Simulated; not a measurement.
Values are calculated unless marked as measured or tabulated.
Mo2+, 40 electrons, occupied as [Ar] 3d10 4s2 4p5.5 4d4 5p0.5 (fractional occupations, a model configuration). Code: a radial shooting solver on a logarithmic mesh with Libxc functionals. Model: scalar-relativistic Kohn-Sham, Wu-Cohen GGA, spin-polarised, spherical densities, finite nucleus; open shells are filled with parallel spins first (spin-orbit coupling, left out, can overturn this in heavy ions); Fermi nuclear charge, rms radius 4.4091 fm.

Normalised radial functions P(r) = r R(r), r in bohr:

```
   r/bohr * 4d down (the largest magnitude, 0.816, reaches the edge; | marks zero)
 0.005869                             *
 0.007828                             *
  0.01044                             *
  0.01392                             *
  0.01857                             *
  0.02477                             *
  0.03304                             *
  0.04442                             |*
  0.05924                             | *
  0.07902                             |  *
   0.1054                             |    *
   0.1406                             |       *
   0.1875                             |          *
   0.2501                             |            *
   0.3335                             |           *
   0.4484                             |    *
    0.598                        *    |
   0.7977            *                |
    1.064    *                        |
    1.419  *                          |
    1.893       *                     |
    2.524              *              |
    3.367                      *      |
    4.526                           * |
    6.037                            *|
    8.052                             *
    10.74                             *
```

4d down (empty): eigenvalue -20.926 eV, 1 radial node at r = 0.524 bohr, <r> = 1.67 bohr, 90 % of the charge inside 2.62 bohr.

Time and hardware: the run behind this took 0.22 s (wall time) on one thread (processor not recorded).
